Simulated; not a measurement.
Reaction (substitution at a C–Ge bond): `C=[CH][Ge]([F])([F])[F]` + H–F → `C=CF` + `[F][GeH]([F])[F]`

Program: an electronic-structure code. Geometries: PBE0-D4/def2-TZVP. ΔE: electronic, gas phase. CCSD(T)/CBS adds triple-zeta CCSD(T) − MP2 to the extrapolated MP2 energy (def2 sets, frozen cores). This one scheme is used for every species. Functionals use def2-TZVPP. HSE06 is defined as in plane-wave codes. For Ge outer-core shells are correlated without core-valence functions, which leaves a few kJ/mol of doubt a bond. Scalar relativity is left out up to krypton. Each species was taken in one conformer, which may not be the lowest.

| level | ΔE (kJ/mol) |
| --- | --- |
| HSE06-D4 | 68.7 |
| r2SCANh | 63.7 |
| HF/def2-SVP | 51.6 |
| CCSD(T)/def2-SVP | 59.1 |

Question: What does CCSD(T)/CBS give? (Estimate.)

Answer: The calculation gave: +84.7 kJ/mol. The listed levels differ from it by -16.0, -21.0, -33.1, -25.6 kJ/mol.

Largest T1 diagnostic among the species: 0.013.

From BLYP to BHLYP (50 % exact exchange), in def2-TZVPP and without D4, ΔE moves by +10.8 kJ/mol. At CCSD(T), def2-SVP lies −25.5 kJ/mol from the extrapolated value and def2-TZVPP −5.0 kJ/mol.

CCSD(T)/CBS has its own doubt, a few kJ/mol and more with outer-core shells, so smaller differences from it don't rank the levels.

Wall times of runs on species here (2 to 9 atoms): HSE06-D4/def2-TZVPP single point, 1.1 s on 2 threads; PBE0-D4/def2-TZVP vibrational analysis (4 runs), 1.2 s to 2.1 min each on 2 to 4 threads. They ran on AMD EPYC 7R13 or Intel Xeon Platinum 8488C (where recorded). Some hosts were shared, and the program was a development build.
